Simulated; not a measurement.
Reaction (formal exchange of groups at the Si–N bond): `N[SiH2]S` + `C=S` → `S=C[SiH2]S` + NH₃

Calculated with an electronic-structure code (gas phase, PBE0-D4/def2-TZVP geometries, no zero-point term in ΔE). CCSD(T)/CBS is the MP2 limit (def2-TZVPP, def2-QZVPP) plus CCSD(T) − MP2 in def2-TZVPP, frozen cores. This one scheme is used for every species. DFT in def2-TZVPP. B3LYP here is the variant with VWN-RPA as its local correlation; programs differ in this. Each species was taken in one conformer, which may not be the lowest.

CCSD(T)/CBS gives +48.0 kJ/mol.

(1) Another level gave +48.7 kJ/mol. Which?
A. CCSD(T)/def2-TZVPP
B. LDA (SPW92)/def2-TZVPP
C. BHLYP/def2-TZVPP
D. B3LYP/def2-TZVPP

Largest T1 diagnostic among the species: 0.016.

## Answers

(1) A. CCSD(T)/def2-TZVPP 48.7, B3LYP 52.9, LDA (SPW92) 44.4, BHLYP 58.6 kJ/mol.

From BLYP to BHLYP (50 % exact exchange), in def2-TZVPP and without D4, ΔE moves by +9.8 kJ/mol. In def2-TZVPP, CCSD(T) changes the Hartree–Fock value by −16.3 kJ/mol (the triples alone add −3.4 kJ/mol) and MP2 changes it by −17.7 kJ/mol. The D4 term adds −5.0 kJ/mol with B3LYP and −2.9 kJ/mol with PBE0; it sums over pairs of atoms, weighted by their polarisabilities, and B3LYP, whose exchange is more repulsive, gets the larger term.

CCSD(T)/CBS has its own doubt, a few kJ/mol and more with outer-core shells, so smaller differences from it don't rank the levels.

Wall-clock times of runs on species here (4 to 8 atoms): PBE0-D4/def2-TZVPP single point (4 runs), 0.46 to 3.8 s each; CCSD(T)/def2-TZVPP single point (4 runs), 1.6 to 65 s each; MP2/def2-QZVPP single point (2 runs), 14 to 21 s each; PBE0-D4/def2-TZVP vibrational analysis (4 runs), 7.5 s to 2.1 min each. They ran on 2 threads of various AMD EPYC and Arm Neoverse processors. The hosts were shared with other jobs. The program was a development build.
